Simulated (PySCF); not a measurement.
# Radial density of Ac²⁺ (actinium, charge +2)

BHandHLYP, [Rn] 7s1, 2S determinant. Calculation: PySCF 2.14, in ANO-RCC-VTZP; the spin-free X2C one-electron Hamiltonian (Gaussian nucleus).

| r (bohr) | 4πr²ρ (e/bohr) | 4πr²(ρα − ρβ) |
| --- | --- | --- |
| 0.0186 | 111.1 | -0.0004 |
| 0.0314 | 150.4 | 0.0039 |
| 0.0527 | 164.8 | 0.0024 |
| 0.0887 | 140.1 | 0.0044 |
| 0.149 | 149.5 | 0.0028 |
| 0.251 | 104.2 | 0.0182 |
| 0.422 | 79.49 | 0.0067 |
| 0.710 | 34.63 | 0.0095 |
| 1.19 | 13.57 | 0.1006 |
| 2.01 | 5.221 | 0.0003 |
| 3.38 | 0.7748 | 0.3847 |
| 5.68 | 0.08551 | 0.0848 |
| 9.56 | 1.138e-05 | 0.0000 |

Densities and radii are taken from the X2C orbitals without a picture-change correction, which distorts them close to the nucleus.

Spin-orbit coupling, which splits the p, d and f shells strongly at this Z, is absent.
